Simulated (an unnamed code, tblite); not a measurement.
Forces on 1-butyl-3-methylimidazolium iodide (C8H15IN2) at its PBE-D4/def2-SVP geometry. The state is a singlet with charge 0.

In the def2 sets I takes a core potential; there is no spin–orbit coupling. The xTB rows come from tblite.

GFN2-xTB (tblite), largest force 0.87 eV/Å:

```xyz
26
positions Å, forces eV/Å
C     0.548   -0.707    3.574   -0.048   -0.386    0.394
C     0.316    0.223    2.383    0.398    0.484   -0.253
C    -1.028   -0.015    1.687   -0.582   -0.604    0.246
C    -1.308    0.900    0.498    0.179    0.373   -0.550
N    -0.320    0.779   -0.575   -0.160   -0.089   -0.039
C     0.044    1.794   -1.450    0.208   -0.366   -0.192
C     0.726    1.217   -2.490   -0.197   -0.031    0.420
N     0.776   -0.149   -2.244   -0.154   -0.022   -0.099
C     1.164   -1.180   -3.189   -0.034    0.156    0.057
C     0.026   -0.414   -1.137   -0.178    0.128   -0.187
H    -0.240   -0.580    4.345    0.443   -0.005   -0.522
H     1.525   -0.515    4.059   -0.569   -0.036   -0.369
H     0.532   -1.772    3.262    0.003    0.670    0.106
H     0.370    1.284    2.715   -0.109   -0.571   -0.070
H     1.141    0.102    1.647   -0.415   -0.064    0.357
H    -1.122   -1.075    1.361    0.215    0.579    0.158
H    -1.859    0.132    2.409    0.480    0.022   -0.288
H    -2.292    0.640    0.041    0.396    0.092    0.329
H    -1.316    1.964    0.808   -0.034   -0.501   -0.106
H    -0.201    2.841   -1.253    0.187   -0.782   -0.152
H     1.192    1.664   -3.373   -0.354   -0.336    0.659
H     1.762   -1.962   -2.683   -0.351    0.397   -0.220
H     1.769   -0.729   -3.996   -0.384   -0.250    0.378
H     0.235   -1.639   -3.601    0.545    0.207    0.163
H     0.031   -1.371   -0.612    0.103    0.732   -0.362
I    -2.473   -1.434   -2.184    0.412    0.202    0.142
```

r2SCAN-D4/def2-TZVP (unnamed code), largest force 0.64 eV/Å:

```
C 0.012 -0.258 0.294
C 0.273 0.330 -0.187
C -0.264 -0.339 0.132
C -0.399 0.238 0.005
N 0.233 -0.305 -0.404
C 0.165 -0.045 -0.294
C -0.150 0.228 0.183
N -0.329 0.187 0.418
C 0.057 -0.364 -0.308
C 0.286 0.136 0.125
H 0.353 -0.037 -0.376
H -0.458 -0.070 -0.252
H 0.004 0.503 0.118
H -0.043 -0.469 -0.126
H -0.363 0.028 0.328
H 0.077 0.471 0.131
H 0.371 -0.031 -0.318
H 0.470 0.137 0.240
H 0.041 -0.484 -0.145
H 0.130 -0.599 -0.103
H -0.267 -0.270 0.495
H -0.292 0.408 -0.210
H -0.307 -0.181 0.418
H 0.481 0.254 0.197
H -0.038 0.547 -0.334
I -0.044 -0.015 -0.026
```

PBE0-D4/def2-TZVP (unnamed code), largest force 0.83 eV/Å:

```
C -0.010 -0.186 0.200
C 0.192 0.256 -0.165
C -0.191 -0.254 0.101
C -0.242 0.151 -0.070
N 0.205 -0.488 -0.620
C 0.235 -0.364 -0.318
C -0.266 0.077 0.447
N -0.573 0.200 0.566
C -0.006 -0.237 -0.174
C 0.493 0.630 -0.010
H 0.366 -0.041 -0.383
H -0.467 -0.070 -0.258
H 0.006 0.515 0.126
H -0.042 -0.506 -0.132
H -0.388 0.033 0.361
H 0.077 0.508 0.139
H 0.395 -0.036 -0.341
H 0.507 0.142 0.254
H 0.032 -0.518 -0.150
H 0.137 -0.605 -0.116
H -0.276 -0.261 0.505
H -0.293 0.422 -0.227
H -0.310 -0.192 0.419
H 0.495 0.265 0.207
H -0.092 0.549 -0.360
I 0.016 0.009 0.000
```

Wall times with 26 atoms in the input: r2SCAN-D4/def2-TZVP single point in the unnamed code, 22 s on 4 threads; PBE0-D4/def2-TZVP single point in the unnamed code, 34 s on 4 threads. They ran on Arm Neoverse V2. Each time covers all that its run computed. The hosts were shared, and the unnamed code was a development build.
